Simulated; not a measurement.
Results of a calculation; reference values are marked as such.
Task: At17+, 68 electrons, occupied as [Xe] 4f14. Code: a radial shooting solver on a logarithmic mesh with Libxc functionals. Model: non-relativistic Kohn-Sham, LB94 model potential, spin-polarised, spherical densities, point nucleus; relativity is left out, which matters for an element this heavy. Some entries of the table are withheld. Estimate them.

orbital,occ.,eigenvalue (Ry),r(max) (bohr),<r^2> (bohr^2)
1s,2,-6301.837,0.01182,0.0004226
2s,2,-1095.261,0.06404,0.006527
2p,6,(1),0.04960,0.004800
3s,2,-286.4568,0.1740,(2)
3p,6,-268.3699,0.1633,0.03646
3d,10,-234.5253,0.1277,(3)
4s,2,-86.38685,0.3841,(4)
4p,6,-78.28845,0.3818,0.1872
4d,10,-63.27181,0.3710,0.1898
4f,14,-42.73335,0.3203,0.1892
5s,2,-35.29045,0.7917,0.7494
5p,6,-32.15516,0.8173,(5)

Result: 
(1) 2p eigenvalue (Ry): -1057.899
(2) 3s <r^2> (bohr^2): 0.03980
(3) 3d <r^2> (bohr^2): 0.02780
(4) 4s <r^2> (bohr^2): 0.1849
(5) 5p <r^2> (bohr^2): 0.8083

Time and hardware: the calculation behind this took 0.35 s of wall time on one thread (processor not recorded).
